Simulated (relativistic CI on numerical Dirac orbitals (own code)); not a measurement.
**Slater and spin-orbit integrals, No27+**

Calculated at this level of theory: Dirac-Coulomb-Breit CI, orbitals from a KLI potential per configuration, model QED (radiative potential, 1s self-energy scaled to tabulated hydrogen-like ionisation energies), unscaled Slater integrals (own radial code, finite nucleus).

Slater integrals F^k, G^k are unscaled and averaged over j, outside the closed core [Kr] 4d10 4f14; ζ comes from projecting the Hamiltonian with its Breit term on Σ l·s of the shell.

- 5s²5p⁶5d⁷: F^2(5d,5d) = 162920, F^4(5d,5d) = 112720, ζ(5d) = 65965 cm⁻¹; <r>(5d) = 0.64, <r^2>(5d) = 0.4604 (bohr units).
- 5s²5p⁶5d⁶5f: F^2(5d,5d) = 162990, F^4(5d,5d) = 112760, ζ(5d) = 66183, F^2(5d,5f) = 152850, F^4(5d,5f) = 104470, G^1(5d,5f) = 189330, G^3(5d,5f) = 121640, G^5(5d,5f) = 88951, ζ(5f) = 10752 cm⁻¹; <r>(5d) = 0.6396, <r^2>(5d) = 0.4599, <r>(5f) = 0.6971, <r^2>(5f) = 0.5508 (bohr units).
- 5s²5p⁵5d⁸: ζ(5p) = 666330, F^2(5d,5d) = 163010, F^4(5d,5d) = 112780, F^2(5p,5d) = 168450, G^1(5p,5d) = 207820, G^3(5p,5d) = 132890, ζ(5d) = 66253 cm⁻¹; <r>(5p) = 0.5814, <r^2>(5p) = 0.3789, <r>(5d) = 0.6396, <r^2>(5d) = 0.4598 (bohr units).

(1) Give the Racah parameters of the d shell in 5s²5p⁶5d⁷.

Averages of the first 10 configurations, taken without configuration mixing, which lowers the lowest level and can move excited configurations by several eV; other configurations of the list can lie among them:

| Configuration | Parity | States | Average energy above the lowest level (eV) |
| --- | --- | --- | --- |
| 5s²5p⁶5d⁷ | even | 120 | 28.0 |
| 5s²5p⁶5d⁶5f | odd | 2940 | 201.6 |
| 5s²5p⁵5d⁸ | odd | 270 | 222.3 |
| 5s²5p⁴5d⁹ | even | 150 | 418.9 |
| 5s²5p⁶5d⁶6s | even | 420 | 209.4 |
| 5s²5p⁶5d⁶5g | even | 3780 | 362.3 |
| 5s5p⁶5d⁸ | even | 90 | 397.6 |
| 5s²5p⁶5d⁶6p | odd | 1260 | 281.2 |
| 5s²5p⁶5d⁵5f6s | odd | 7056 | 384.4 |
| 5s²5p⁶5d⁵6s² | even | 252 | 394.6 |

Results:

(1) B = F²/49 − 5F⁴/441 = 2047 cm⁻¹ and C = 35F⁴/441 = 8946 cm⁻¹.

Cost: the run behind this took 1.6 s (wall time) on one thread (processor not recorded).
